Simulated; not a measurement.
Input (r2SCAN/def2-TZVPD):

Input:
```yaml
crystal:
  periodic: [false, false, false]
  atoms:
    - {symbol: N, position_ang: [-0.00000000, -0.00000000, -2.37005482]}
    - {symbol: N, position_ang: [-0.00000000, -0.00000000, -1.28238829]}
    - {symbol: H, position_ang: [0.00000000, 0.00000000, 0.00000000]}
    - {symbol: N, position_ang: [0.00000000, 0.00000000, 1.28238829]}
    - {symbol: N, position_ang: [0.00000000, 0.00000000, 2.37005482]}
basis:
  gaussian:
    orbitals: def2-TZVPD
hamiltonian:
  xc: {name: r2SCAN}
total_charge: 2
magnetization: {spin_polarized: true, initial_magnetization: 1}
```

Output:

```
Functional definition: r2SCAN
integrals: 0.05 GiB planned
767 factors; their error is unknown
mean field: 0.59 GiB planned
mean field evaluation 1: about -5935.3278 eV, gradient 5.3e1 eV
mean field evaluation 2: about -5898.9354 eV, gradient 1.1e2 eV
mean field evaluation 4: about -5944.6552 eV, gradient 2.7e0 eV
mean field evaluation 8: about -5944.6902 eV, gradient 7.0e-1 eV
mean field evaluation 16: about -5944.6850 eV, gradient 2.8e-3 eV
mean field evaluation 32: about -5943.2957 eV, gradient 4.4e-1 eV
mean field evaluation 64: about -5942.7898 eV, gradient 1.1e1 eV
mean field -5944.68496445 eV, -218.4631429914 hartree, gradient 5.5e-5 eV, S^2 0.758327; 8 other end points of the search recorded, 0 dependent functions left out
reference -5944.68497084 eV, -218.4631432262 hartree; 14, 13 occupied and 143, 144 virtual orbitals, 767 factors
Total energy: -5944.68497084 eV, -218.4631432262 hartree
```

This state (charge 2, doublet) is run at the relaxed geometry of the species with charge 1 and multiplicity 1.
